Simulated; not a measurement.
Reaction (cleavage of the Ga–B bond): `C[BH][Ga]([CH3])[F]` + CH₃OH → `C[O][Ga]([CH3])[F]` + `BC`

Calculated with an electronic-structure code (gas phase, PBE0-D4/def2-TZVP geometries, no zero-point term in ΔE). CBS: MP2 limit from def2 TZ/QZ plus the TZ coupled-cluster correction, frozen cores. This one scheme is used for every species. Functionals use def2-TZVPP. For Ga outer-core shells are correlated without core-valence functions, which leaves a few kJ/mol of doubt a bond. Scalar relativity is left out up to krypton. One conformer a species, not always the lowest.

CCSD(T)/CBS gives -16.2 kcal/mol.

Q: Another level gave -19.0 kcal/mol. Which?
A. MP2/def2-TZVPP
B. PBE/def2-TZVPP
C. CCSD/def2-TZVPP
D. HF/def2-TZVPP

A: A. MP2/def2-TZVPP -19.0, PBE -13.1, CCSD/def2-TZVPP -17.5, HF/def2-TZVPP -20.1 kcal/mol.

Largest T1 diagnostic among the species: 0.014.

From PBE to PBE0 (25 % exact exchange), in def2-TZVPP and without D4, ΔE moves by −0.8 kcal/mol. In def2-TZVPP, CCSD(T) changes the Hartree–Fock value by +2.6 kcal/mol (the triples alone add −0.0 kcal/mol) and MP2 changes it by +1.1 kcal/mol.

CCSD(T)/CBS has its own doubt, a few kJ/mol and more with outer-core shells, so smaller differences from it don't rank the levels.

Wall times of runs on species here (6 to 12 atoms): PBE0-D4/def2-TZVPP single point (4 runs), 1.2 to 6 s each on 2 to 4 threads; PBE0-D4/def2-TZVP vibrational analysis (3 runs), 29 to 88 s each on 2 threads, plus one NVIDIA H100 GPU for one of the runs. They ran on AMD EPYC 7R13 or Arm Neoverse V1 (where recorded). Some hosts and some GPUs were shared, and the program was a development build.
